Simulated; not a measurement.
Results of a calculation; reference values are marked as such.
All-electron atom: Fe3+ in [Ar] 3d(up 3.5, down 1.5) (fractional occupations, a model configuration).

Level of theory: non-relativistic Kohn-Sham, PBE, spin-polarised, spherical densities, point nucleus (a radial shooting solver on a logarithmic mesh with Libxc functionals).

Energy parts (hartree):
total: -1261.16696
kinetic: 1260.23690
electron-nucleus: -2969.54262
Hartree: 502.31132
exchange-correlation: -54.17256

Orbitals (lengths in bohr, moments of r in powers of bohr; <r^-3> diverges for s and p1/2; r(90%) holds 90 % of the orbital's charge):
orbital  occ.  eigenvalue (hartree)       <r^4>      <r>  r(90%)  <r^-3>
1s up       1             -256.1816  0.00005615  0.05915   0.105       -
1s down     1             -256.1818  0.00005615  0.05915   0.105       -
2s up       1             -31.04810     0.01291   0.2702   0.418       -
2s down     1             -31.00763     0.01285   0.2699   0.418       -
2p up       3             -26.98146    0.009625   0.2368   0.388   463.0
2p down     3             -26.95131    0.009573   0.2366   0.387   463.8
3s up       1              -4.77994      0.9244   0.8119    1.21       -
3s down     1              -4.69226      0.9351   0.8136    1.22       -
3p up       3              -3.58399       1.217   0.8469    1.30   59.05
3p down     3              -3.49774       1.241   0.8499    1.30   58.52
3d up     3.5              -1.63370       3.227   0.9786    1.64   5.773
3d down   1.5              -1.55188       3.528   0.9947    1.68   5.656

The highest occupied level is 3d down at -42.229 eV. Spin moment in Bohr magnetons: 2. Virial ratio -V/T = 2.00074. The spin density at the nucleus is -0.4521 e/bohr^3 (1s -0.0111, 2s -0.9251, 3s 0.4841), a Fermi contact field of -23.7 T. The density falls to 0.001 e/bohr^3 at r = 2.74 bohr.

Time and hardware: the calculation behind this took 0.1 s on one thread (processor not recorded).
